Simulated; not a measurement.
All-electron atom: Ag V in [Kr] 4d7. Calculated with a radial shooting solver on a logarithmic mesh with Libxc functionals: Dirac Kohn-Sham, SOGGA, spin-unpolarised, spherical densities, point nucleus; open shells are shared between the two j in proportion to 2j + 1.

X-ray form factor f0, the Fourier transform of the density (f0(0) = 43):

| sin(theta)/lambda (1/angstrom) | f0 (electrons) |
|---|---|
| 0.05 | 42.582 |
| 0.1 | 41.384 |
| 0.15 | 39.557 |
| 0.2 | 37.309 |
| 0.25 | 34.856 |
| 0.3 | 32.387 |
| 0.4 | 27.895 |
| 0.5 | 24.341 |
| 0.6 | 21.684 |
| 0.8 | 18.037 |
| 1 | 15.269 |
| 1.25 | 12.208 |
| 1.5 | 9.687 |
| 2 | 6.662 |

The calculation behind this took 0.17 s of wall time on one thread of Arm Neoverse N1. The host was shared, so the time is rough.
